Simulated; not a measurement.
`C=[N][AlH][SiH3]` + `[SiH3][GeH3]` → `[SiH3][SiH2][GeH3]` + `C=[N][AlH2]`  (formal exchange of groups at the Si–Al bond)

Isolated molecules relaxed with PBE0-D4/def2-TZVP; ΔE leaves out vibrations. CBS: MP2 limit from def2 TZ/QZ plus the TZ coupled-cluster correction, frozen cores. Functionals use def2-TZVPP. For Ge outer-core shells are correlated without core-valence functions, which leaves a few kJ/mol of doubt a bond. Scalar relativity is left out up to krypton. One conformer a species, not always the lowest.

```json
{"species": "`C=[N][AlH][SiH3]`", "revPBE-D4 energy (Eh)": "-628.30593"}
{"species": "`[SiH3][GeH3]`", "revPBE-D4 energy (Eh)": "-2369.88928"}
{"species": "`[SiH3][SiH2][GeH3]`", "revPBE-D4 energy (Eh)": "-2660.54456"}
{"species": "`C=[N][AlH2]`", "revPBE-D4 energy (Eh)": "-337.65015"}
```

Task: Work out ΔE.

Result: ΔE = (-2660.54456) + (-337.65015) − (-628.30593) − (-2369.88928) = 0.00050 Eh = +1.3 kJ/mol. CCSD(T)/CBS gives +1.4 kJ/mol.

Largest T1 diagnostic among the species: 0.015.

The D4 term adds −4.0 kJ/mol with B3LYP and −2.1 kJ/mol with PBE0; it sums over pairs of atoms, weighted by their polarisabilities, and B3LYP, whose exchange is more repulsive, gets the larger term. Leaving LDA and LC-ωPBE aside and taking each functional with its dispersion term where it has one, the values, not all of them listed here, spread over 12.5 kJ/mol, from B97M-V to PBE-D4.

B3LYP here is the variant with VWN-RPA as its local correlation; programs differ in this.

Wall-clock times of runs on species here (7 to 11 atoms): revPBE-D4/def2-TZVPP single point (4 runs), 0.65 to 2 s each; PBE0-D4/def2-TZVPP single point (4 runs), 0.8 to 2.9 s each; PBE0-D4/def2-TZVP relaxation (4 runs), 3.3 s to 3.9 min each; PBE0-D4/def2-TZVP vibrational analysis (4 runs), 26 s to 2.1 min each. They ran on 2 to 4 threads of various Arm Neoverse and Intel Xeon processors (where recorded). Some hosts were shared with other jobs. The program was a development build.
